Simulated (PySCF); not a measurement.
Input file for PySCF: R-B3LYP/6-31G* on CH7BO (SMILES B.CO), a point of a bond scan (R = 1.208 Å).

```python
from pyscf import gto, scf, dft, mp
from pyscf.data.elements import chemcore

mol = gto.M(
    atom='''
    B    -1.28611988   -0.28226330   -0.59952061
    H    -1.70875670   -0.75201130    0.43019519
    H    -1.57222308    0.87008854   -0.78464485
    H    -1.36847053   -1.00157758   -1.55995354
    C     0.79499323    0.50931262    0.81305449
    O     0.36802072   -0.21634537   -0.36034185
    H     0.34598128    0.07549343    1.70621179
    H     0.43840375    1.52556409    0.67830031
    H     1.88229508    0.49119923    0.86493252
    H     0.69924440   -1.12255278   -0.33303041
    ''',
    basis='6-31g*',
    cart=True,
    charge=0, spin=0, verbose=3, max_memory=1800)
mf = dft.RKS(mol, xc='b3lyp')
mf.conv_tol = 1e-8
mf.max_cycle = 100
mf.kernel()
if not mf.converged:
    mf = mf.newton().run(mf.mo_coeff, mf.mo_occ)
```

Program output:

```
converged SCF energy = -142.359236344965
```

Self-consistency was reached.

Cost: around 5 core-seconds (rough).
